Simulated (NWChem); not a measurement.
```csv
,SMILES,formula,geometry optimised at
A,[SeH][CdH],CdH2Se,PBE0/def2-SVP
B,[SeH][MgH],MgH2Se,PBE0/def2-SVP
C,Cl[Se](Cl)(Cl)Cl,SeCl4,PBE0/def2-SVP
D,S[SeH],H2SeS,PBE0/def2-SVP
```

Rank by static isotropic polarisability, lowest first, as NWChem gives it at PBE0/def2-SVPD; def2 core potentials past Kr.

D (51.4 bohr³), B (61.9 bohr³), A (64.4 bohr³), C (100.9 bohr³)
